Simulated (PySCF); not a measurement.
The vertical singlet excitations below were computed for one of the candidates. The calculation used TDDFT B3LYP/def2-SVPD, vertical, gas phase, core orbitals frozen in the response (PySCF). Geometries: GFN2-xTB, one conformer each.

```tsv
state	ν̃ (cm⁻¹)	f	main configurations (H = HOMO, L = LUMO)
S1	53550	0.011	H→L (96%)
S2	54720	0.0014	H-1→L (92%)
S3	56390	0.021	H→L+1 (93%)
S4	58990	0.0033	H-2→L (58%), H-1→L+1 (16%), H-2→L+1 (15%)
S5	59210	0.013	H-1→L+1 (75%), H-2→L (12%)
S6	59980	0.017	H→L+2 (87%)
S7	61030	0.0084	H→L+3 (40%), H-2→L+1 (33%)
S8	61800	0.0055	H→L+3 (44%), H-2→L+1 (31%), H-2→L (11%)
```

Triplets computed (Tamm–Dancoff): 6.39, 6.51, 6.77 eV.

Orbital energies (eV): HOMO-3 -8.88, HOMO-2 -8.48, HOMO-1 -8.17, HOMO -7.91, LUMO -0.29, LUMO+1 0.00, LUMO+2 0.35.

Question: Which candidate is it? All have the formula CH9ClO2Si3.
A. `[SiH2](O[SiH3])O[SiH2]CCl`
B. `[SiH3]OC[SiH2]O[SiH2]Cl`
C. `CO[Si@@H](O[SiH3])[SiH2]Cl`
D. `O([Si@H](C)O[SiH2]Cl)[SiH3]`

Answer: B. Its S1 lies at 6.64 eV; the nearest of the others has S1 at 6.33 eV. S1 is HOMO→LUMO (96%). Löwdin shares by element: HOMO oxygen 36%, carbon 23%, silicon 14% or more (atoms not listed hold the other 27%); LUMO silicon 43%, hydrogen 8% or more (atoms not listed hold the other 49%). At the same level the other candidates give, for their lowest levels:
- `[SiH3]O[SiH2]O[SiH2]CCl`: 6.33 eV (f 0.011); 6.85 eV (f 0.012); 6.89 eV (f 0.008); 7.01 eV (f 0.003); 7.16 eV (f 0.004); T1 5.86 eV; HOMO -7.84, LUMO -0.57 eV
- `C[Si@@H](O[SiH3])O[SiH2]Cl`: 6.99 eV (f 0.000); 7.35 eV (f 0.008); 7.54 eV (f 0.003); 7.64 eV (f 0.002); 7.69 eV (f 0.015); T1 6.79 eV; HOMO -8.14, LUMO -0.24 eV
- `CO[Si@@H](O[SiH3])[SiH2]Cl`: 6.01 eV (f 0.010); 6.13 eV (f 0.018); 6.76 eV (f 0.000); 6.87 eV (f 0.004); 6.95 eV (f 0.007); T1 5.46 eV; HOMO -7.67, LUMO -0.69 eV

Conformer computed: `[SiH3:1][O:2][CH2:3][SiH2:4][O:5][SiH2:6][Cl:7]`: Si1–O2–C3–Si4 -174°, O2–C3–Si4–O5 50°, C3–Si4–O5–Si6 -18°, Si4–O5–Si6–Cl7 63°.

Timing: 4 timed runs behind this (TDDFT B3LYP/def2-SVPD; inputs of 16 atoms) took 54 to 98 s of wall time each, on one thread of Arm Neoverse N1 or Arm Neoverse V2. The hosts were shared with other jobs, which can slow a run.
